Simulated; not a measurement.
Gas-phase electronic energies from the program, PBE0-D4/def2-TZVP geometries. CCSD(T)/CBS adds triple-zeta CCSD(T) − MP2 to the extrapolated MP2 energy (def2 sets, frozen cores). DFT in def2-TZVPP. HSE06 is defined as in plane-wave codes. def2 core potentials past Kr. For In, Se outer-core shells are correlated without core-valence functions, which leaves a few kJ/mol of doubt a bond. Scalar relativity is left out up to krypton. One conformer a species, not always the lowest.

`[F][InH][SeH]` + `CO[SiH2]F` → `F[SiH2]OC[SeH]` + `[F][InH2]`  (formal exchange of groups at the Se–In bond)

```json
{"level": "BLYP-D4", "ΔE (kcal/mol)": "34.1", "difference from CCSD(T)/CBS": "-3.2"}
{"level": "B97M-V", "ΔE (kcal/mol)": "34.7", "difference from CCSD(T)/CBS": "-2.6"}
{"level": "PBE0-D4", "ΔE (kcal/mol)": "36.0", "difference from CCSD(T)/CBS": "-1.3"}
{"level": "HSE06-D4", "ΔE (kcal/mol)": "36.1", "difference from CCSD(T)/CBS": "-1.2"}
{"level": "ωB97X-V", "ΔE (kcal/mol)": "35.6", "difference from CCSD(T)/CBS": "-1.7"}
{"level": "ωB97M-V", "ΔE (kcal/mol)": "35.7", "difference from CCSD(T)/CBS": "-1.6"}
{"level": "PBE", "ΔE (kcal/mol)": "35.6", "difference from CCSD(T)/CBS": "-1.7"}
{"level": "PBE0", "ΔE (kcal/mol)": "36.9", "difference from CCSD(T)/CBS": "-0.4"}
{"level": "CAM-B3LYP", "ΔE (kcal/mol)": "36.7", "difference from CCSD(T)/CBS": "-0.6"}
{"level": "RPA@PBE/def2-TZVPP", "ΔE (kcal/mol)": "34.3", "difference from CCSD(T)/CBS": "-3.0"}
{"level": "HF/def2-SVP", "ΔE (kcal/mol)": "40.8", "difference from CCSD(T)/CBS": "3.5"}
{"level": "CCSD(T)/def2-SVP", "ΔE (kcal/mol)": "37.8", "difference from CCSD(T)/CBS": "0.5"}
{"level": "SCS-MP2/def2-TZVPP", "ΔE (kcal/mol)": "36.6", "difference from CCSD(T)/CBS": "-0.7"}
{"level": "MP2/def2-QZVPP", "ΔE (kcal/mol)": "37.8", "difference from CCSD(T)/CBS": "0.5"}
{"level": "HF/CBS(def2)", "ΔE (kcal/mol)": "40.7", "difference from CCSD(T)/CBS": "3.4"}
{"level": "MP2/CBS(def2)", "ΔE (kcal/mol)": "38.4", "difference from CCSD(T)/CBS": "1.1"}
{"level": "CCSD(T)/CBS", "ΔE (kcal/mol)": "37.3", "difference from CCSD(T)/CBS": "0"}
```

Largest T1 diagnostic among the species: 0.016.

In def2-TZVPP, CCSD(T) changes the Hartree–Fock value by −4.8 kcal/mol (the triples alone add −0.6 kcal/mol) and MP2 changes it by −3.8 kcal/mol. From r2SCAN to r2SCAN0 (25 % exact exchange), in def2-TZVPP and without D4, ΔE moves by +1.0 kcal/mol. The D4 term adds −1.8 kcal/mol with B3LYP and −1.0 kcal/mol with PBE0; it sums over pairs of atoms, weighted by their polarisabilities, and B3LYP, whose exchange is more repulsive, gets the larger term.

B3LYP here is the variant with VWN-RPA as its local correlation; programs differ in this.

CCSD(T)/CBS has its own doubt, a few kJ/mol and more with outer-core shells, so smaller differences from it don't rank the levels.

Wall times of runs on species here (4 to 10 atoms): HSE06-D4/def2-TZVPP single point, 0.9 s on 2 threads; PBE0-D4/def2-TZVPP single point (4 runs), 0.9 to 3.7 s each on 2 to 4 threads; wB97X-V/def2-TZVPP single point (4 runs), 2 to 16 s each on 2 to 4 threads; MP2/def2-QZVPP single point (2 runs), 21 to 22 s each on 2 to 4 threads; PBE0-D4/def2-TZVP relaxation (4 runs), 6 to 52 s each on 2 to 4 threads; PBE0-D4/def2-TZVP vibrational analysis (4 runs), 18 s to 2.2 min each on 2 to 4 threads. They ran on AMD EPYC 7R13 or Intel Xeon Platinum 8488C (where recorded). Some hosts were shared, and the program was a development build.
